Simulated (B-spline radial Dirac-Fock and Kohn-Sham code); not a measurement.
**Elastic scattering of 17.3 keV electrons by atomic moscovium**

Level of theory: relativistic (Dirac) partial waves in the static field of the Dirac-Fock atom with Furness-McCarthy exchange, without polarisation or absorption potentials; a B-spline atomic structure program.

```tsv
θ (°)	dσ/dΩ (a₀²/sr)	Sherman function
5	20.3	0.000
10	2.63	-0.003
15	0.817	-0.003
20	0.352	0.009
25	0.178	0.029
30	0.103	0.041
35	0.0657	0.028
40	0.0454	-0.015
45	0.0334	-0.077
50	0.0260	-0.133
55	0.0210	-0.161
60	0.0175	-0.146
65	0.0147	-0.090
70	0.0124	0.002
75	0.0104	0.118
80	0.00861	0.246
85	0.00698	0.373
90	0.00556	0.485
95	0.00437	0.555
100	0.00345	0.542
105	0.00283	0.395
110	0.00253	0.105
115	0.00254	-0.237
120	0.00285	-0.497
125	0.00343	-0.619
130	0.00424	-0.632
135	0.00523	-0.588
140	0.00633	-0.519
145	0.00749	-0.443
150	0.00864	-0.368
155	0.00973	-0.297
160	0.0107	-0.231
165	0.0115	-0.169
170	0.0121	-0.111
175	0.0125	-0.055
```

The total elastic cross section is 3.33 a₀², the first transport cross section 0.118 a₀² and the second, weighted with (3/2) sin²θ, 0.191 a₀². The mean deflection is ⟨1 − cos θ⟩ = 0.0356, and 0.94 % of the collisions scatter beyond 90°.

On this grid of angles the cross section has a minimum near 110°.

Values without a named source are computed, but for edge energies of neutral atoms, which are taken from tables.
